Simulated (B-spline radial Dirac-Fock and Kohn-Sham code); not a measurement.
## 6p3/2 photoionisation of Rf⁺ near threshold

System: Rf⁺, configuration [Rn] 5f14 6d1 7s2 (predicted ground configuration). The computed 6p3/2 threshold is 42.86 eV; without correlation, outer thresholds are uncertain by 1 to 2 eV. With an open shell the threshold is an average over the terms of the final ion.

Model: Dirac-Hartree-Slater photoionisation with all multipoles and Dirac-Fock thresholds. Program: a radial B-spline solver. Interchannel coupling and autoionising resonances are not included, so magnitudes near threshold are approximate.

```
kinetic energy (eV)  σ (Mb)      β
                1.5    4.57   1.53
                2.3    4.37   1.63
                3.7    4.08   1.73
                5.7    3.65   1.82
                9.0    3.06   1.90
               14.0    2.33   1.95
               21.9    1.56   1.90
               34.2   0.894   1.67
               53.5   0.455   1.14
               83.7   0.228   0.37
              130.9   0.126  -0.24
              204.6  0.0758  -0.39
              319.9  0.0475  -0.15
```

The cross section shows no minimum in this range. It is largest at the lowest energy, 4.57 Mb. β ranges from -0.39 (at 204.6 eV) to 1.95.
